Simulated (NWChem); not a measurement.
System: Al₂H₆O₄; SMILES of its parts [AlH]([OH])[OH].[OH][AlH][OH]

NWChem input:

```
start job
memory heap 200 mb stack 900 mb global 1100 mb
geometry units angstroms noautosym nocenter noautoz
  Al     1.373763     0.000745     0.032885
  Al    -1.196662    -0.051170    -0.027076
  H      0.040234     1.161740     0.089950
  O      2.198761    -0.010969     1.533355
  H      1.830413     0.376050     2.341603
  O      2.266744     0.047158    -1.427457
  H      1.952543    -0.353846    -2.251594
  H      0.092283    -1.213058    -0.085278
  O     -1.988371     0.041765     1.499680
  H     -2.694997    -0.579228     1.736757
  O     -1.912146    -0.174561    -1.588880
  H     -2.631496     0.417594    -1.859132
end
basis spherical
  * library 6-31g*
end
dft
  xc hfexch
  iterations 150
  mulliken
end
task dft energy
esp
  recalculate
  probe 0.07
  range 0.3
  factor 1.0
  spacing 0.02
end
task esp
```

Structure relaxed at the PBE-D3(BJ)/def2-SVP level.

Atomic charges in e: unrestrained fits to the electrostatic potential beside Mulliken populations; buried atoms are poorly determined by the fit.

Atoms are numbered as in the input.

Q: Give the results of this calculation. (Hartree-Fock/6-31G* (spherical d).) Quantities: ESP Al1; Mulliken Al1; ESP Al2; Mulliken Al2; ESP O4; Mulliken O4; ESP O6; Mulliken O6; ESP O9; Mulliken O9; relative RMS misfit of the potential (%).

A: 
* **ESP Al1**: 1.12
* **Mulliken Al1**: 1.26
* **ESP Al2**: 1.15
* **Mulliken Al2**: 1.16
* **ESP O4**: -0.82
* **Mulliken O4**: -0.94
* **ESP O6**: -0.82
* **Mulliken O6**: -0.94
* **ESP O9**: -0.93
* **Mulliken O9**: -0.94
* **relative RMS misfit of the potential (%)**: 18
